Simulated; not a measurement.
Fr68+, configuration [Ar] 3d1 (the NIST ground configuration).

All-electron calculation, scalar-relativistic Kohn-Sham, LDA (Slater exchange, VWN5 correlation), spin-polarised, spherical densities, finite nucleus; open shells are filled with parallel spins first (spin-orbit coupling, left out, can overturn this in heavy ions); Fermi nuclear charge, rms radius 5.6951 fm. Program: a radial shooting solver on a logarithmic mesh with Libxc functionals.

Energy parts (hartree):
| part | energy |
|---|---|
| total | -18966.0861 |
| kinetic | 22495.7770 |
| electron-nucleus | -43196.8936 |
| Hartree | 1947.5926 |
| exchange-correlation | -212.5620 |

Orbitals (lengths in bohr, moments of r in powers of bohr; r(max) is where P^2 peaks; r(90%) holds 90 % of the orbital's charge):
orbital  occ.  eigenvalue (hartree)    r(max)  <1/r>  r(90%)      <r^2>
1s up       1             -3922.779  0.008962  111.3  0.0273  0.0003059
1s down     1             -3922.771  0.008962  111.3  0.0273  0.0003059
2s up       1             -878.2631   0.05241  26.38  0.0962   0.004536
2s down     1             -878.0034   0.05240  26.38  0.0962   0.004534
2p up       3             -774.2382   0.04408  22.65  0.0924   0.003926
2p down     3             -774.0186   0.04407  22.66  0.0924   0.003924
3s up       1             -341.8500    0.1433  10.39   0.221    0.02634
3s down     1             -341.5413    0.1433  10.38   0.222    0.02636
3p up       3             -311.8382    0.1431  9.327   0.226    0.02681
3p down     3             -311.5333    0.1431  9.321   0.226    0.02684
3d up       1             -288.5656    0.1144  8.715   0.207    0.02119
3d down     0             -288.1840    0.1145  8.711   0.207    0.02121

The highest occupied level is 3d up at -7852.3 eV. The electron density at the nucleus is 4.423e+06 e/bohr^3 (large components only). Spin moment in Bohr magnetons: 1.

Cost: the run behind this took 0.13 s on one thread (processor not recorded).
